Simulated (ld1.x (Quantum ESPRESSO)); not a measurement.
**Building the ultrasoft potential for titanium (LDA (PZ), scalar-relativistic).**

```json
{
  "Element": "Ti (Z = 22)",
  "Generator": "ld1.x (Quantum ESPRESSO) 7.5",
  "Type": "ultrasoft",
  "Functional": "LDA (PZ)",
  "Relativity": "scalar-relativistic",
  "Frozen core": "[Ar]",
  "Valence charge": "4",
  "Reference configuration": "3d2 4s2 4p0",
  "Partial waves": "4s (bound): rcut 1.85, rcutus 2.15 bohr; 4s channel at 0.05 Ry: rcut 1.85, rcutus 2.15 bohr; 4p (bound, empty): rcut 4.20, rcutus 4.70 bohr; 4p channel at 1.85 Ry: rcut 4.20, rcutus 4.70 bohr; 3d (bound): rcut 2.40, rcutus 2.80 bohr; 3d channel at 0.1 Ry: rcut 2.40, rcutus 2.80 bohr",
  "Local potential": "all-electron potential smoothed inside 4.35 bohr (lloc = -1)",
  "Core correction": "none",
  "Augmentation charge": "built from norm-conserving waves at rcut, not smoothed further"
}
```

All-electron outer shells of the reference configuration (LDA (PZ), scalar-relativistic, ld1.x):

```json
{"shell": "3s", "level (eV)": "-62.26", "outermost node (bohr)": "0.40", "outermost maximum (bohr)": "0.87"}
{"shell": "3p", "level (eV)": "-38.78", "outermost node (bohr)": "0.37", "outermost maximum (bohr)": "0.90"}
{"shell": "4s", "level (eV)": "-4.60", "outermost node (bohr)": "1.25", "outermost maximum (bohr)": "2.88"}
{"shell": "3d", "level (eV)": "-4.46", "outermost node (bohr)": "–", "outermost maximum (bohr)": "0.97"}
{"shell": "4p", "level (eV)": "-1.54", "outermost node (bohr)": "1.39", "outermost maximum (bohr)": "3.80"}
```

(1) Does this generation succeed?

Results:

(1) No. ld1.x (Quantum ESPRESSO) 7.5 stopped with "run_pseudo: Errors in PS-KS equation": the pseudo-atom solver did not find the valence states with the expected number of nodes, which is the usual sign of a ghost state. Before that it printed "Warning: n=1, l=0 expected 0 nodes, found 1".

Cost: the run behind this lasted 0.49 s of wall time on one thread (processor not recorded).
